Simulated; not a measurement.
Species: the plutonium ion Pu2+. Configuration: [Rn] 5f6. Calculated with a radial shooting solver on a logarithmic mesh with Libxc functionals: Dirac Kohn-Sham, PBE, spin-unpolarised, spherical densities, point nucleus; open shells fill j = l - 1/2 first.

Spin-orbit splittings of the eigenvalues, e(l+1/2) - e(l-1/2), with zeta = 2 splitting/(2l+1) and mean radii in bohr:

shell  occ.  splitting (eV)  zeta (eV)  <r> j=l-1/2  <r> j=l+1/2
2p        6            4265       2843      0.04412      0.05464
3p        6           988.4      658.9       0.1336       0.1525
3d       10           197.9      79.17       0.1313       0.1369
4p        6           260.5      173.7       0.3069       0.3440
4d       10           47.53      19.01       0.3398       0.3508
4f       14           12.62      3.605       0.3380       0.3433
5p        6           63.16      42.10       0.6643       0.7440
5d       10           9.365      3.746       0.8291       0.8574
5f        6           1.017     0.2907        1.377        1.427
6p        6           9.876      6.584        1.593        1.840

Cost: the run behind this took 0.23 s on one thread (processor not recorded).
